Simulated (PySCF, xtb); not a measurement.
C₃H₉BO, SMILES CCB(C)O. Other conformers were not sampled.

Harmonic wavenumbers (cm⁻¹) from GFN2-xTB run with xtb at its own minimum, in rising order: 31, 102, 194, 217, 342, 363, 432, 622, 687, 732, 861, 873, 928, 993, 1015, 1087, 1186, 1236, 1274, 1340, 1391, 1413, 1480, 1496, 1501, 1515, 1516, 2949, 2988, 3009, 3018, 3024, 3031, 3037, 3041, 3587.

Question: What does B3LYP-D3(BJ)/def2-SVP run with PySCF give at its own minimum? (The exact figures need the calculation; the answer reports its results.)

Answer: 41, 123, 204, 227, 364, 392, 452, 595, 689, 698, 847, 867, 950, 996, 1012, 1064, 1213, 1251, 1278, 1347, 1391, 1402, 1421, 1436, 1456, 1480, 1482, 2990, 3013, 3021, 3055, 3087, 3093, 3095, 3099, 3835. Paired by order, the mean absolute difference is 32 cm⁻¹ and the zero-point energies are 75.1 and 75.7 kcal/mol.
